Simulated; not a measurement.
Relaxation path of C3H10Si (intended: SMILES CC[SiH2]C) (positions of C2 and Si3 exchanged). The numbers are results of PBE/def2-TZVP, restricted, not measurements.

SMILES: CC[SiH2]C
```xyz
14

C      1.5693     0.5386    -0.6602
C     -0.5361    -0.8648     0.5662
Si     0.9766     0.2337     0.7094
C     -1.8995     0.0289    -0.3449
H      2.4772     1.1660    -0.5385
H      0.8385     1.0949    -1.2844
H      1.8559    -0.4024    -1.1765
H      1.7346    -0.2853     1.3328
H      0.6882     1.1811     1.2114
H     -0.1860    -2.0969    -0.1557
H     -1.0074    -1.2094     1.9154
H     -2.1311     0.9798     0.1774
H     -2.8059    -0.6100    -0.3693
H     -1.5744     0.2456    -1.3829
```
Charge 0, spin multiplicity 1.

Energy above the end point at the optimiser's evaluations (trial steps that it rejected included):

```json
[
 {"evaluation": "1", "kcal/mol": "232.40"},
 {"evaluation": "2", "kcal/mol": "74.70"},
 {"evaluation": "3", "kcal/mol": "15.01"},
 {"evaluation": "4", "kcal/mol": "1.12"},
 {"evaluation": "5", "kcal/mol": "0.16"},
 {"evaluation": "6", "kcal/mol": "0.02"},
 {"evaluation": "7", "kcal/mol": "0.01"},
 {"evaluation": "8", "kcal/mol": "0.00"},
 {"evaluation": "9", "kcal/mol": "0.00"},
 {"evaluation": "10", "kcal/mol": "0.00"},
 {"evaluation": "11", "kcal/mol": "0.00"}
]
```

Distances along the way (Å):

| evaluation | C1–C2 | C2–H8 | C2–H9 | Si3–C4 |
|---|---|---|---|---|
| 1 | 2.81 | 2.47 | 2.47 | 3.07 |
| 3 | 3.03 | 2.74 | 2.72 | 2.86 |
| 5 | 3.12 | 2.80 | 2.75 | 2.88 |
| 7 | 3.14 | 2.77 | 2.77 | 2.90 |
| 9 | 3.14 | 2.78 | 2.77 | 2.89 |
| 11 | 3.14 | 2.77 | 2.77 | 2.89 |

Outcome: it is the intended molecule with like atoms exchanged; minimum (C1).
